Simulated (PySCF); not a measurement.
# Removing the step error of a finite difference

System: H₄BeOSSi (SMILES [SiH3][O][Be][SH]), singlet, geometry from GFN2-xTB (such geometries of metal compounds can be far from the true shape). Level: CAMB3LYP/6-31G, polarisability run with PySCF. Sums are taken with unrounded values, so a last digit can differ.

Second differences of the energy in a field along z gave a polarisability along z of 55.921 bohr³ at step 0.02 and 59.956 bohr³ at step 0.05 (atomic units).

Problem. Extrapolate to zero step.

Solution. The leading error of a symmetric difference goes as h², so A(h) = A0 + c h². Then c = (59.956 - (55.921))/(0.05² - 0.02²) = 1920 (atomic units) and A0 = 55.921 - c × 0.02² = 55.152 bohr³. The analytic value from the same program and level is 55.614 bohr³: the smaller step missed it by 0.306, the extrapolation by -0.462. Here the extrapolation doesn't help: orders beyond h² matter at steps this large.
